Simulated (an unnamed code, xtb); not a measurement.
Species: Li2Cl2, charge 0, multiplicity 1. 
Coordinates optimised at B3LYP-D3(BJ)/def2-TZVP (unnamed code):
SMILES: [Cl-].[Cl-].[Li+].[Li+]
```xyz
4

Li     1.2826     0.0224    -0.0051
Cl    -0.0311     1.7799    -0.0067
Li    -1.2826    -0.0224     0.0051
Cl     0.0311    -1.7799     0.0067
```

Harmonic wavenumbers from GFN2-xTB (xtb, at its own minimum), cm⁻¹: 150, 163, 370, 394, 437, 443.

Problem. Give the harmonic wavenumbers at B3LYP-D3(BJ)/def2-TZVP (unnamed code, finite differences of forces, unscaled).

Solution. 183, 213, 382, 444, 469, 530 cm⁻¹. Zero-point energy 3.2 kcal/mol.

Problem. From these and the geometry, give the ideal-gas thermochemistry at 298.15 K and 1 atm (rigid rotor, harmonic oscillator).

Solution. Point group D2h, rotational symmetry number 4. Rotational constants 22.13, 2.249, 2.042 GHz. S(trans) 39.23, S(rot) 22.81, S(vib) 7.48, S(elec, spin only) 0.00, S 69.5 cal/(mol K). H(298) - H(0) 3.73 kcal/mol; G - E(el) -13.8 kcal/mol.
